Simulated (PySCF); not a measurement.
Two species compared at the same levels of theory.

First species: C₇H₄FNO.
SMILES: `c1(C(C#C)=C)c(F)noc1`

Second species: C₇H₄FNO.
SMILES: `Fc1ccc2ncoc2c1`

Levels: CAM-B3LYP/def2-SVPD for dipole moment, HOMO energy, LUMO energy, HOMO–LUMO gap, static isotropic polarisability and electronic spatial extent ⟨r²⟩ about the centre of nuclear charge; TDDFT CAM-B3LYP/def2-SVPD for lowest singlet excitation; TDA CAM-B3LYP/def2-SVPD for lowest triplet excitation (Tamm–Dancoff); GFN2-xTB for rotational constant A and rotational constant C. Geometries: GFN2-xTB. All species are isolated and taken at one optimised geometry, non-relativistic unless stated. Electronic properties by PySCF.

The conformers computed, where there is a choice (atom-mapped SMILES and torsion angles):
- `[CH:1]#[C:2][C:3](=[CH2:4])[c:5]1[cH:6][o:7][n:8][c:9]1[F:10]`: C2–C3–C5–C6 0°

| property | column X | column Y |
| --- | --- | --- |
| dipole moment | 0.87 D | 3.42 D |
| HOMO energy | -8.28 eV | -8.52 eV |
| LUMO energy | -0.13 eV | -0.59 eV |
| HOMO–LUMO gap | 8.15 eV | 7.93 eV |
| lowest singlet excitation | 5.18 eV | 5.48 eV |
| lowest triplet excitation (Tamm–Dancoff) | 3.78 eV | 3.17 eV |
| static isotropic polarisability | 85.6 au | 89.1 au |
| electronic spatial extent ⟨r²⟩ about the centre of nuclear charge | 1272 bohr² | 1393 bohr² |
| rotational constant A | 3.605 GHz | 2.385 GHz |
| rotational constant C | 0.821 GHz | 0.752 GHz |

(1) Which column belongs to which species?

(2) How does each property change from the first species to the second?

Results:

(1) Column X is the second species and column Y the first. The first has 14 atoms and 70 electrons, the second 14 and 70.

(2) dipole moment -2.55 D; HOMO energy +0.24 eV; LUMO energy +0.46 eV; HOMO–LUMO gap +0.22 eV; lowest singlet excitation -0.30 eV; lowest triplet excitation (Tamm–Dancoff) +0.61 eV; static isotropic polarisability -3.5 au; electronic spatial extent ⟨r²⟩ about the centre of nuclear charge -121 bohr²; rotational constant A +1.220 GHz; rotational constant C +0.069 GHz.

On the first: No computed singlet falls in the visible range (750 to 380 nm, 1.65 to 3.26 eV); S1 lies 2.22 eV above its blue end. A dipole of 3.42 D is allowed in Cs, and pure rotational transitions are dipole-allowed.

On the second: The polarisability is 12.69 Å³ as a volume (1 au = 0.148185 Å³), or 1.22 au for each of the 70 electrons. A dipole of 0.87 D is allowed in Cs, and pure rotational transitions are dipole-allowed.

Timing: two timed runs behind this (TDDFT CAM-B3LYP/def2-SVPD; inputs of 14 atoms) needed 1.8 min of wall time each, on one thread (processor not recorded).
